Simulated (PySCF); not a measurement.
Calculation: B3LYP-D3(BJ)/def2-TZVP // PBE0-D4/def2-TZVP (PySCF). Isolated molecules, 0 K electronic values unless said otherwise. B3LYP has the VWN-RPA correlation part, as in Gaussian. Excitations are Tamm–Dancoff values on a coarser integration grid. The basis has no diffuse functions, so Rydberg states are missing or too high.

Reference species (SMILES): `C=C(F)Cl` (neutral, multiplicity 1).

```json
{
  "S1 oscillator strength": "0.001",
  "S1–T1 gap (TDA)": "2.30 eV"
}
```

Changed species: `F/C=C\Cl`.

### Question
What does the change do to the S1 oscillator strength and S1–T1 gap (TDA)?

### Answer
the S1 oscillator strength is nearly the same; the S1–T1 gap (TDA) falls by 0.15 eV, to 2.15 eV.
